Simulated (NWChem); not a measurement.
```csv
,SMILES,formula,geometry optimised at
A,[SeH][Cd][OH],CdH2SeO,PBE0/def2-SVP
B,[OH][HfH2][OH],HfH4O2,PBE0/def2-SVP
C,[TeH]S,H2TeS,PBE0/def2-SVP
D,[OH2]->[Ag][F],AgH2OF,PBE0/def2-SVP
```

Task: Rank by vertical ionisation energy (ΔSCF), lowest first, as NWChem gives it at PBE0/def2-SVP; def2 core potentials past Kr. Flexible species stand in one conformer each, which need not be the lowest.

Result: C (8.86 eV), A (9.20 eV), D (9.51 eV), B (9.81 eV)
